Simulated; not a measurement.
Species: Kr4+. Configuration: [Ar] 3d10 4s2 4p1 5s1 (not the ground configuration).

Calculated with a radial shooting solver on a logarithmic mesh with Libxc functionals: scalar-relativistic Kohn-Sham, PBE, spin-polarised, spherical densities, finite nucleus; open shells are filled with parallel spins first; Fermi nuclear charge, rms radius 4.1884 fm.

Energy parts (Ry):
| part | energy |
|---|---|
| total | -5569.16714 |
| kinetic | 5697.01820 |
| electron-nucleus | -13286.26329 |
| Hartree | 2209.09202 |
| exchange-correlation | -189.01408 |

Orbitals (lengths in bohr, moments of r in powers of bohr):
orbital  occ.  eigenvalue (Ry)      <r>
1s up       1        -1045.474  0.04149
1s down     1        -1045.463  0.04149
2s up       1        -141.7912   0.1835
2s down     1        -141.7850   0.1835
2p up       3        -125.9312   0.1601
2p down     3        -125.9216   0.1601
3s up       1        -24.08441   0.5296
3s down     1        -24.06934   0.5294
3p up       3        -19.02787   0.5394
3p down     3        -19.01076   0.5391
3d up       5        -10.65418   0.5513
3d down     5        -10.63313   0.5499
4s up       1         -5.77629    1.407
4s down     1         -5.64088    1.404
4p up       1         -4.53242    1.565
4p down     0         -4.39311    1.564
4d up       0         -2.76489    2.027
4d down     0         -2.62596    2.022
5s up       1         -2.35711    2.992
5p up       0         -1.96372    3.329
4f up       0         -1.49098    3.067
6s up       0         -1.23019    5.218

The highest occupied level is 5s up at -32.070 eV. The configuration is held as typed, so some empty levels lie below it. Spin moment in Bohr magnetons: 2. The spin density at the nucleus is 14.36 e/bohr^3 (1s -0.14, 2s 0.10, 3s -0.03, 4s -0.67, 5s 15.10).

Time and hardware: the calculation behind this took 0.22 s (wall time) on one thread (processor not recorded).
